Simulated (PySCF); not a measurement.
Species: C8H14OSi.
Cartesian coordinates in Å at the GFN2-xTB level; atoms count from 1:
```
atom  x, y, z in Å
C1    -1.904    1.196    0.428
C2    -1.389   -0.182   -0.007
C3    -2.170   -0.647   -1.237
C4    -1.591   -1.189    1.133
C5     0.079   -0.079   -0.313
C6     0.729   -0.323   -1.488
O7     2.050   -0.117   -1.365
C8     2.288    0.269   -0.088
Si9    4.057    0.639    0.393
C10    1.102    0.306    0.593
H11   -1.376    1.543    1.312
H12   -2.966    1.146    0.658
H13   -1.756    1.924   -0.367
H14   -3.229   -0.719   -0.999
H15   -1.824   -1.625   -1.565
H16   -2.050    0.058   -2.057
H17   -1.062   -0.870    2.028
H18   -2.648   -1.281    1.371
H19   -1.214   -2.168    0.843
H20    0.379   -0.637   -2.451
H21    4.898   -0.517    0.077
H22    4.064    0.904    1.832
H23    4.535    1.810   -0.345
H24    0.985    0.578    1.622
```

NICS = −σ at a ghost point: NICS(0) at the centroid of the ring atoms, NICS(1) 1 Å to either side along the normal of their mean plane, zz for the tensor component along that normal. Level: GIAO PBE0/pcSseg-1 (PySCF, non-relativistic, gas phase) on the GFN2-xTB geometry, one conformer.

Ring bond lengths (Å), with Mayer bond orders in brackets: C5–C6 1.365 (1.63), C6–O7 1.342 (1.07), O7–C8 1.356 (1.02), C8–C10 1.368 (1.55), C10–C5 1.419 (1.27).

**Question.** Give the NICS values of each ring in ppm.

**Answer.** 
```
           ring                                               type  NICS(0)  NICS(1), two faces  NICS(1)zz, two faces  rms pucker (Å)  centre to ring atoms, mean (Å)
C5–C6–O7–C8–C10  5-membered ring with O; formal bonds all aromatic    -11.2       -10.4 / -10.3         -25.3 / -25.2            0.00                            1.17
```

**Question.** What can be read from them?

**Answer.** 
- C5–C6–O7–C8–C10: mean NICS(1)zz -25.2 ppm, shielded. The ring is flat and has no four-coordinate atom; by the NICS criterion it is aromatic.

**Question.** How equal are the bonds by HOMA? HOMA = 1 − mean of α(R − Ropt)² over the ring bonds, with Krygowski's 1993 parameters (CC: Ropt 1.388 Å, α 257.7 Å⁻²; CO: Ropt 1.265 Å, α 157.38 Å⁻²).

**Answer.** 
- C5–C6–O7–C8–C10: HOMA 0.45; the largest term is that of O7–C8, α(R − Ropt)² = 1.30.

**Question.** How shielded are the nuclei of the rings and their hydrogens (means over atoms taken as equivalent)?

**Answer.** 
```json
{"atoms": "C5", "environment": "substituted aromatic carbon", "σ isotropic (ppm)": "43.0", "principal values of the symmetric part, first atom (ppm)": "-28.5, 18.6, 138.9"}
{"atoms": "C6", "environment": "aromatic CH next to a ring oxygen", "σ isotropic (ppm)": "38.6", "principal values of the symmetric part, first atom (ppm)": "-31.8, 43.8, 103.7"}
{"atoms": "O7", "environment": "furan-type oxygen", "σ isotropic (ppm)": "23.4", "principal values of the symmetric part, first atom (ppm)": "-110.3, -71.4, 252.0"}
{"atoms": "C8", "environment": "substituted aromatic carbon", "σ isotropic (ppm)": "33.1", "principal values of the symmetric part, first atom (ppm)": "-38.2, 32.2, 105.3"}
{"atoms": "C10", "environment": "aromatic CH carbon", "σ isotropic (ppm)": "56.6", "principal values of the symmetric part, first atom (ppm)": "-44.4, 62.8, 151.5"}
{"atoms": "H20", "environment": "aromatic hydrogen", "σ isotropic (ppm)": "24.14", "principal values of the symmetric part, first atom (ppm)": "20.2, 23.6, 28.6"}
{"atoms": "H24", "environment": "aromatic hydrogen", "σ isotropic (ppm)": "24.60", "principal values of the symmetric part, first atom (ppm)": "22.0, 22.1, 29.7"}
```

Time and hardware: the PBE0/pcSseg-1 NMR shielding run behind this (24 atoms in its input) needed 2.1 min of wall time on one thread of Arm Neoverse N1, with a peak memory of 1.2 GiB. The machine was shared, so the time is rough.
